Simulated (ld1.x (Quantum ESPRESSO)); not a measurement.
Pseudopotential generation for Bk (Z = 97): PAW, PBE, scalar-relativistic.

```
Element                 : berkelium (Bk)
Generator               : ld1.x (Quantum ESPRESSO) 7.5
Type                    : PAW
Functional              : PBE
Relativity              : scalar-relativistic
Frozen core             : [Xe] 4f14 5d10 6s2
Valence charge          : 17
Reference configuration : 5f9 6p6 6d0 7s2 7p0
Partial waves           : 7s (bound): rcut 2.05, rcutus 2.80 bohr; 7s channel at 1.75 Ry: rcut 2.05, rcutus 2.80 bohr; 6p (bound): rcut 3.25, rcutus 3.50 bohr; 7p (bound, empty): rcut 3.25, rcutus 3.50 bohr; 6d (bound, empty): rcut 3.85, rcutus 4.85 bohr; 6d channel at 0.65 Ry: rcut 3.85, rcutus 4.85 bohr; 5f (bound): rcut 0.75, rcutus 0.95 bohr; 5f channel at 0.1 Ry: rcut 0.75, rcutus 0.95 bohr
Local potential         : all-electron potential smoothed inside 1.45 bohr (lloc = -2)
Core correction         : Bessel-smoothed model core, default radius (core density twice the valence density)
Augmentation charge     : PSQ, inside the norm-conserving radii
```

All-electron outer shells of the reference configuration (PBE, scalar-relativistic, ld1.x):

| shell | level (eV) | outermost node (bohr) | outermost maximum (bohr) |
| --- | --- | --- | --- |
| 5d | -121.38 | 0.39 | 0.71 |
| 6s | -54.46 | 0.70 | 1.21 |
| 6p | -23.74 | 0.80 | 1.47 |
| 7s | -3.94 | 1.59 | 3.32 |
| 5f | -3.58 | 0.39 | 0.89 |
| 6d | -0.90 | 0.96 | 2.43 |
| 7p | -0.89 | 2.08 | 5.14 |

Q: Does this generation succeed?

A: No. ld1.x (Quantum ESPRESSO) 7.5 stopped with "run_pseudo: Errors in PS-KS equation": the pseudo-atom solver did not find the valence states with the expected number of nodes, which is the usual sign of a ghost state. Before that it printed "Warning: n=1, l=0 expected 0 nodes, found 1".

Run time: the calculation behind this lasted 1.8 s of wall time on one thread (processor not recorded).
